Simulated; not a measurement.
Program: an electronic-structure code.

Input file:

```yaml
crystal:
  periodic: [false, false, false]
  atoms:
    - { symbol: "N", position_ang: [-1.259658, 0.945377, -0.087309] }
    - { symbol: Si, position_ang: [0.323372, 0.214329, 0.002596] }
    - { symbol: "N", position_ang: [0.400062, -0.336568, 1.655514] }
    - { symbol: "N", position_ang: [0.466197, -0.975682, -1.265766] }
    - { symbol: H, position_ang: [-1.53773, 1.32364, -0.98845] }
    - { symbol: H, position_ang: [-1.487438, 1.614593, 0.643741] }
    - { symbol: H, position_ang: [1.539254, 1.078845, -0.186022] }
    - { symbol: H, position_ang: [1.293615, -0.731266, 1.938972] }
    - { symbol: H, position_ang: [-0.339995, -0.975153, 1.939155] }
    - { symbol: H, position_ang: [1.031779, -0.733049, -2.072805] }
    - { symbol: H, position_ang: [-0.364158, -1.482067, -1.559125] }
basis:
  gaussian: { orbitals: cc-pVDZ }
hamiltonian:
  xc: pbe0
neb:
  order_check: false
  images: 8
  f_tol: 0.03
  max_iterations: 8
  initial_path: idpp
  climbing: false
  final_atoms:
    - { symbol: "N", position_ang: [-1.259658, 0.945377, -0.087309] }
    - { symbol: Si, position_ang: [0.323372, 0.214329, 0.002596] }
    - { symbol: "N", position_ang: [0.400062, -0.336568, 1.655514] }
    - { symbol: "N", position_ang: [0.466197, -0.975682, -1.265766] }
    - { symbol: H, position_ang: [-1.53773, 1.32364, -0.98845] }
    - { symbol: H, position_ang: [-1.487438, 1.614593, 0.643741] }
    - { symbol: H, position_ang: [1.539254, 1.078845, -0.186022] }
    - { symbol: H, position_ang: [1.293615, -0.731266, 1.938972] }
    - { symbol: H, position_ang: [-0.339995, -0.975153, 1.939155] }
    - { symbol: H, position_ang: [1.031779, -0.733049, -2.072805] }
    - { symbol: H, position_ang: [-0.364158, -1.482067, -1.559125] }
```

Command:

```bash
$ dft run input.yaml --threads 2 --pin off --max-ram 3072MiB --backend cpu --events-out ev --progress --plain --runs-dir out
```

Question: Does this input run?

Answer: The program refused the input.

```
Error: invalid value for `neb.final_atoms`: is identical to crystal.atoms — the two endpoints must differ for a path to exist
```

Timing: the PBE0/cc-pVDZ path search behind this (11 atoms in its input) lasted 0.03 s of wall time on 2 threads of AMD EPYC 7R13 (Zen 3), with a peak memory of 0.051 GiB. The host was shared with other jobs. The program was a development build.
